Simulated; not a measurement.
Relaxation of CH4AlCl2F (9 atoms, charge 0, multiplicity 1), to a largest force component of 0.03 eV/Å in at most 50 steps.

The calculation used RKS PBE-D4/def2-SVP.

```xyz
9
Properties=species:S:1:pos:R:3:forces:R:3
Al -0.071 -0.572 -0.543 0.00 -0.22 0.28
C -0.035 -0.217 2.599 0.01 0.02 -0.11
H -0.972 -0.154 3.183 0.03 0.02 -0.02
H 0.817 -0.461 3.262 -0.03 0.04 -0.02
H 0.160 0.761 2.112 0.00 -0.02 0.01
Cl 1.806 0.258 -0.933 -0.02 0.00 0.01
Cl -1.842 0.415 -1.044 0.01 0.00 0.02
F -0.159 -2.147 0.046 0.01 0.12 -0.28
H -0.133 -1.043 1.862 -0.01 0.04 0.13
```

Task: Where does it end, and by what steps?

Result: The forces met the threshold. The force dipped under the threshold on the way, but the program's further checks kept it going. After 14 steps the energy has fallen by 0.132 eV; H3 moved furthest, 0.63 Å.

```csv
step,energy less start (eV),largest force component (eV/Å),accepted
0,0.0000,0.284,yes
1,-0.0207,0.954,yes
2,-0.0795,0.423,yes
3,-0.1102,0.265,yes
4,-0.1174,0.216,yes
5,-0.1202,0.068,yes
6,-0.1217,0.047,yes
7,-0.1218,0.066,yes
8,-0.1125,0.504,no
9,-0.1251,0.015,yes
10,-0.1267,0.138,yes
11,-0.1286,0.107,yes
12,-0.1296,0.100,yes
13,-0.1284,0.185,no
14,-0.1315,0.020,yes
```

```xyz
9
Properties=species:S:1:pos:R:3
Al -0.061 -0.547 -0.173
C -0.046 -0.241 2.380
H -1.014 0.201 2.668
H 0.606 -0.401 3.260
H 0.513 0.470 1.729
Cl 1.723 0.434 -0.710
Cl -1.914 0.398 -0.462
F -0.032 -2.224 -0.082
H -0.205 -1.249 1.935
```

Whether the end is a true minimum wasn't checked by a vibrational analysis.

Run time: 28 s on 2 threads of Arm Neoverse V2, with other jobs on the host, peak memory 0.15 GiB.
